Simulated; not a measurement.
Relaxation path of H6O3Si2 (intended: SMILES O[Si](O)(O)[SiH3]) (torsions set: H6-O1-Si2-Si5 = 120 deg, Si5-Si2-O3-H7 = -60 deg, Si5-Si2-O4-H8 = 0 deg). Calculation: PBE0/def2-TZVP, restricted as run.

SMILES: O[Si](O)(O)[SiH3]
```xyz
11

O     -0.5053    -0.7858     1.9212
Si    -0.5005     0.1489     0.4817
O     -2.0899     0.2030    -0.1652
O      0.0312     1.7424     0.8373
Si     0.8801    -0.7877    -1.0062
H     -0.1913    -0.1643     2.6254
H     -2.0098     0.7504    -0.9866
H      0.8428     1.8674     0.2837
H      2.2387    -0.8372    -0.4460
H      0.4207    -2.1516    -1.3070
H      0.8835     0.0146    -2.2383
```
Charge 0, spin multiplicity 1.

Energy above the end point at the optimiser's evaluations (trial steps that it rejected included):

```
evaluation | kcal/mol
        1 | ############################## 14.05
        2 | ############## 6.74
        3 | ####### 3.50
        4 | ###### 2.96
        5 | #### 1.91
        6 | ## 1.02
        7 | # 0.26
        8 |  0.10
        9 |  0.09
       10 |  0.01
       11 |  0.00
       12 |  0.00
       13 |  0.00
       14 |  0.00
       15 |  0.00
       16 |  0.00
```

Distances along the way (Å):

| evaluation | Si2–Si5 | O1–Si2 | Si2–O3 |
|---|---|---|---|
| 1 | 2.24 | 1.72 | 1.72 |
| 4 | 2.36 | 1.63 | 1.63 |
| 7 | 2.34 | 1.64 | 1.64 |
| 10 | 2.34 | 1.63 | 1.64 |
| 13 | 2.34 | 1.64 | 1.64 |
| 16 | 2.34 | 1.64 | 1.64 |

Outcome: the intended bonds are there; minimum (C1).
